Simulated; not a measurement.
`[CH3][GeH2][NH][Si](C)(F)F`. Total charge 0; spin multiplicity 1.

| atom | x (Å) | y (Å) | z (Å) |
| --- | --- | --- | --- |
| C1 | 1.333 | 0.110 | 1.981 |
| Ge2 | 0.016 | 1.226 | 1.080 |
| N3 | -1.292 | 0.184 | 0.285 |
| Si4 | -1.163 | -0.838 | -1.053 |
| C5 | 0.304 | -0.452 | -2.099 |
| F6 | -2.502 | -0.757 | -1.913 |
| F7 | -1.092 | -2.375 | -0.626 |
| H8 | 0.847 | -0.496 | 2.746 |
| H9 | 1.814 | -0.557 | 1.264 |
| H10 | 2.101 | 0.726 | 2.452 |
| H11 | 0.685 | 2.068 | -0.023 |
| H12 | -0.727 | 2.137 | 2.073 |
| H13 | -2.158 | 0.157 | 0.803 |
| H14 | 1.236 | -0.572 | -1.541 |
| H15 | 0.260 | 0.571 | -2.477 |
| H16 | 0.339 | -1.133 | -2.952 |

Question: What are the harmonic wavenumbers in cm⁻¹ at PBE0-D4/def2-TZVP (finite differences of forces, unscaled)? (Best estimate.)

Answer: The calculation gave: 16, 31, 105, 131, 143, 166, 202, 222, 270, 297, 355, 383, 447, 582, 612, 681, 723, 754, 776, 791, 843, 860, 872, 892, 933, 984, 1187, 1266, 1293, 1446, 1447, 1452, 1453, 2143, 2153, 3059, 3061, 3140, 3149, 3151, 3157, 3617.

Question: Is this a minimum?

Answer: Yes, all 42 modes are real.

Question: Give the ideal-gas thermochemistry at 298.15 K and 1 bar (rigid rotor, harmonic oscillator; point group C1, symmetry number 1).

Answer: Zero-point energy 294.5 kJ/mol; H(298) − E = 327.0 kJ/mol; entropy 456.4 J/(mol·K), of which translation 174.0, rotation 124.7, vibration 157.7; G(298) − E = 190.9 kJ/mol. Modes under 100 cm⁻¹ are hindered rotations or soft bends, so the harmonic entropy is rough.

Question: Rotational constants (cm⁻¹)?

Answer: 0.08827, 0.02499, 0.02379.

Wall-clock times of runs on this molecule (16 atoms): PBE0-D4/def2-TZVP relaxation, 41 s; PBE0-D4/def2-TZVP vibrational analysis, 3.1 min. They ran on one NVIDIA H100 GPU, with 2 threads (processor not recorded). Some GPUs were shared, so the times are rough. The program was a development build.
